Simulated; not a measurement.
Reaction (substitution at a C–C bond): `C[CH2][GeH2][Cl]` + `[NH2][Al]([Cl])[Cl]` → `C[NH][Al]([Cl])[Cl]` + `[CH3][GeH2][Cl]`

Calculated with an electronic-structure code (gas phase, PBE0-D4/def2-TZVP geometries, no zero-point term in ΔE). CBS: MP2 limit from def2 TZ/QZ plus the TZ coupled-cluster correction, frozen cores. For Ge outer-core shells are correlated without core-valence functions, which leaves a few kJ/mol of doubt a bond. Scalar relativity is left out up to krypton. One conformer a species, not always the lowest.

```tsv
level	ΔE (kJ/mol)
SCS-MP2/def2-TZVPP	33.6
CCSD/CBS(def2)	36.4
```

Q: What does CCSD(T)/CBS give? (An estimate is asked.)

A: The calculation gave: +36.6 kJ/mol. The listed levels differ from it by -3.0, -0.2 kJ/mol.

Largest T1 diagnostic among the species: 0.010.

In def2-TZVPP, CCSD(T) changes the Hartree–Fock value by +4.8 kJ/mol (the triples alone add +0.2 kJ/mol) and MP2 changes it by +7.5 kJ/mol. Leaving LDA and LC-ωPBE aside and taking each functional with its dispersion term where it has one, the values, not all of them listed here, spread over 4.3 kJ/mol, from BLYP-D4 to PBE-QIDH. At CCSD(T), def2-SVP lies −8.4 kJ/mol from the extrapolated value and def2-TZVPP −2.8 kJ/mol.

CCSD(T)/CBS has its own doubt, a few kJ/mol and more with outer-core shells, so smaller differences from it don't rank the levels.

Wall times of runs on species here (6 to 11 atoms): BLYP-D4/def2-TZVPP single point (4 runs), 1.7 to 2.2 s each; PBE0-D4/def2-TZVPP single point (4 runs), 2.6 to 3.5 s each; PBE0-D4/def2-TZVP relaxation (4 runs), 16 to 23 s each; PBE0-D4/def2-TZVP vibrational analysis (4 runs), 55 s to 2.3 min each. They ran on 2 to 4 threads of Arm Neoverse V2 (where recorded). Some hosts were shared, and the program was a development build.
